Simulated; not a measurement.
A set of 12 reactions (group exchange), with CCSD(T)/CBS values in kJ/mol:

| reaction | ΔE |
| --- | --- |
| `[NH]=[Mo](=[NH])([OH])[F]` + CH₄ → `[CH3][Mo](=[NH])(=[NH])[OH]` + H–F | 119.2 |
| `C[SiH2][SiH2]Cl` + `C[SiH2]C` → `C[SiH](C)[SiH2]Cl` + `C[SiH3]` | -1.1 |
| `O[SiH](F)[S][GeH3]` + `[SiH3]I` → `O[SiH](F)[SiH2]I` + `[SH][GeH3]` | 78.7 |
| `C[Se][Se][SiH3]` + `OCO` → `C[Se]C(O)O` + `[SiH3][SeH]` | 54.7 |
| `FC/C=C/[SiH3]` + CH₄ → `CC/C=C/[SiH3]` + H–F | -42.4 |
| `CB([SeH])[SeH]` + GeH₄ → `C[B]([GeH3])[SeH]` + H₂Se | 70.0 |
| `C[SiH2][SiH2]Cl` + `CC[NH][AlH2]` → `[AlH2][SiH2][SiH2]Cl` + `CCNC` | 132.4 |
| `C[SiH2][SiH](O)O` + SiH₄ → `O[SiH](O)[SiH2][SiH3]` + CH₄ | -22.1 |
| `CC(C)C(=O)CC(=O)C(C)(C)C` + CH₄ → `CC(=O)CC(=O)C(C)C` + `CC(C)C` | 13.1 |
| `CCNBN` + `O[SiH3]` → `NB[SiH2]O` + `CCN` | 119.3 |
| `CCC[TeH]` + `CCCCCC(C)C` → `CCCCCC(C)(C)C` + `CC[TeH]` | -3.4 |
| `ClBBr` + `S=C=CCl` → `S=C=CBBr` + Cl₂ | 107.3 |

Program: an electronic-structure code. Geometries: PBE0-D4/def2-TZVP. ΔE: electronic, gas phase. CCSD(T)/CBS is the MP2 limit (def2-TZVPP, def2-QZVPP) plus CCSD(T) − MP2 in def2-TZVPP, frozen cores. This one scheme is used for every species. Double bonds are as drawn, so ΔE can hold a change between cis and trans. DFT in def2-TZVPP. B3LYP here is the variant with VWN-RPA as its local correlation; programs differ in this. Elements past krypton have def2 core potentials. For Br, Ge, I, Mo, Se, Te outer-core shells are correlated without core-valence functions, which leaves a few kJ/mol of doubt a bond. Scalar relativity is left out up to krypton. One conformer a species, not always the lowest. Close contacts that the SMILES don't draw, and that count in the energies: Cl···Al 2.53 Å in `[AlH2][SiH2][SiH2]Cl`.

**Question.** Give the mean, mean absolute and largest difference (level minus CCSD(T)/CBS, kJ/mol) for: PBE-D4, r2SCAN-D4, PBE0, B3LYP, MP2/def2-TZVPP, SCS-MP2/def2-TZVPP, CCSD/def2-TZVPP, CCSD(T)/def2-TZVPP, HF/def2-QZVPP, MP2/def2-QZVPP, SCS-MP2/def2-QZVPP, HF/CBS(def2), MP2/CBS(def2), CCSD/CBS(def2). (Estimate.)

**Answer.** The calculation gave: 
| level | mean | mean absolute | largest |
| --- | --- | --- | --- |
| PBE-D4 | -3.3 | 9.7 | -20.8 |
| r2SCAN-D4 | 2.2 | 6.1 | 28.3 |
| PBE0 | -1.4 | 8.0 | -16.3 |
| B3LYP | 3.4 | 9.7 | 28.7 |
| MP2/def2-TZVPP | 3.4 | 5.7 | 10.1 |
| SCS-MP2/def2-TZVPP | 4.3 | 4.8 | 10.1 |
| CCSD/def2-TZVPP | 1.2 | 2.7 | 7.4 |
| CCSD(T)/def2-TZVPP | 0.4 | 1.9 | -5.9 |
| HF/def2-QZVPP | 9.1 | 13.7 | -27.8 |
| MP2/def2-QZVPP | 3.2 | 5.4 | 10.2 |
| SCS-MP2/def2-QZVPP | 4.1 | 4.5 | 11.8 |
| HF/CBS(def2) | 9.1 | 13.8 | -27.9 |
| MP2/CBS(def2) | 2.9 | 5.5 | 10.5 |
| CCSD/CBS(def2) | 0.8 | 1.8 | -5.4 |

The largest T1 diagnostic in the set is 0.022, for `[NH]=[Mo](=[NH])([OH])[F]` (customary mark 0.02).

CCSD(T)/CBS is a level of theory with its own doubt, and the functionals carry their triple-zeta basis error, so these figures describe this set and don't rank the functionals.

Wall times of runs on species here (2 to 30 atoms): PBE-D4/def2-TZVPP single point (43 runs), 0.2 to 15 s each on 2 to 11 threads, plus one NVIDIA H100 GPU for 6 of the runs; PBE0-D4/def2-TZVPP single point (43 runs), 0.15 to 15 s each on 2 to 11 threads, plus one NVIDIA H100 GPU for 6 of the runs; CCSD(T)/def2-QZVPP single point (8 runs), 0.75 to 33 s each on 2 threads, plus one NVIDIA H100 GPU for 2 of the runs; MP2/def2-QZVPP single point (34 runs), 2.5 to 49 s each on 2 to 11 threads, plus one NVIDIA H100 GPU for 7 of the runs; CCSD(T)/def2-TZVPP single point (43 runs), 0.25 s to 20 min each on 2 to 11 threads, plus one NVIDIA H100 GPU for 8 of the runs; PBE0-D4/def2-TZVP vibrational analysis (30 runs), 1.2 s to 7.8 min each on 2 to 4 threads. They ran on various AMD EPYC, Arm Neoverse and Intel Xeon processors (where recorded). Some hosts and some GPUs were shared with other jobs. The program was a development build.
